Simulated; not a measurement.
Program: an electronic-structure code.

The input (input.yaml):

```yaml
accuracy: low
crystal:
  lattice:
    - [8.311659, 0.0, 0.0]
    - [0.0, 8.311659, 0.0]
    - [0.0, 0.0, 8.311659]
  atoms:
    - { symbol: C, position: [1.00768982, 0.60379677, 0.46844169] }
    - { symbol: C, position: [0.94096467, 0.59114401, 0.30978174] }
    - { symbol: "N", position: [0.87485596, 0.5674915, 0.18909427] }
    - { symbol: H, position: [1.05432911, 0.49043035, 0.4986183] }
    - { symbol: H, position: [1.0990383, 0.69235652, 0.4791974] }
    - { symbol: H, position: [0.92356662, 0.62286431, 0.56552384] }
    - { symbol: C, position: [0.40490861, 0.90195194, 0.61195274] }
    - { symbol: C, position: [0.23195738, 0.92870232, 0.59339415] }
    - { symbol: "N", position: [0.09625135, 0.95624778, 0.56595414] }
    - { symbol: H, position: [0.44635153, 0.99027872, 0.52932809] }
    - { symbol: H, position: [0.43224187, 0.92635447, 0.74487701] }
    - { symbol: H, position: [0.42048365, 0.77086842, 0.57887797] }
    - { symbol: C, position: [0.12018773, 0.36292804, 0.83325021] }
    - { symbol: C, position: [0.27138853, 0.33842723, 0.74224194] }
    - { symbol: "N", position: [0.40135217, 0.35412127, 0.6908031] }
    - { symbol: H, position: [0.10762612, 0.4983693, 0.82902745] }
    - { symbol: H, position: [0.02645519, 0.29858955, 0.77262592] }
    - { symbol: H, position: [0.13695299, 0.31408569, 0.95699729] }
    - { symbol: C, position: [0.83823608, 0.80729023, 0.82260218] }
    - { symbol: C, position: [0.75941061, 0.93840972, 0.91693608] }
    - { symbol: "N", position: [0.70151446, 1.04950553, 0.98412065] }
    - { symbol: H, position: [0.74089135, 0.73934533, 0.77663887] }
    - { symbol: H, position: [0.91252992, 0.85302103, 0.72478006] }
    - { symbol: H, position: [0.9163468, 0.73253873, 0.88233488] }
    - { symbol: C, position: [0.5278356, 0.64593129, 0.00269224] }
    - { symbol: C, position: [0.40269396, 0.71648554, 0.09896567] }
    - { symbol: "N", position: [0.31673849, 0.74212498, 0.20888223] }
    - { symbol: H, position: [0.63293003, 0.70915534, 0.0356459] }
    - { symbol: H, position: [0.53597158, 0.52641946, 0.03741104] }
    - { symbol: H, position: [0.4960229, 0.67640312, -0.12269271] }
    - { symbol: C, position: [0.67191946, 0.23413675, 0.38830827] }
    - { symbol: C, position: [0.51117634, 0.22655133, 0.3119678] }
    - { symbol: "N", position: [0.37191015, 0.21904458, 0.29297137] }
    - { symbol: H, position: [0.71906792, 0.3555981, 0.33668805] }
    - { symbol: H, position: [0.64818005, 0.24025408, 0.52596461] }
    - { symbol: H, position: [0.72774692, 0.12243877, 0.34530111] }
basis:
  ecutwfc: 420.0
kpoints:
  mp_grid: { grid: [1, 1, 1] }
hamiltonian:
  xc: pbe
scf:
  occupations: { method: fermi_dirac, width: 0.02 }
  lower_state_search: "off"
  max_iter: 94
md:
  timestep: 0.75
  n_steps: 25
  ensemble: npt_langevin
  temperature: 700.0
  initial_velocities: maxwell_boltzmann
  seed: 533976
  friction: 0.005
  pressure: 0.0
  fix_cell: []
  masses: [{ species: C, mass: 0.0 }]
```

Run as:

```bash
$ dft run input.yaml --threads 1 --pin off --max-ram 3072MiB --backend cpu --events-out ev --progress --plain --runs-dir out
```

**Question.** Does this input run?

**Answer.** The program refused the input.

```
Error: invalid value for `md.masses[].mass`: must be finite and > 0; got 0 u
```

Timing: the PBE dynamics run behind this (36 atoms in its input) lasted 0.02 s of wall time on one thread of Arm Neoverse V2. The host was shared with other jobs. The program was a development build.
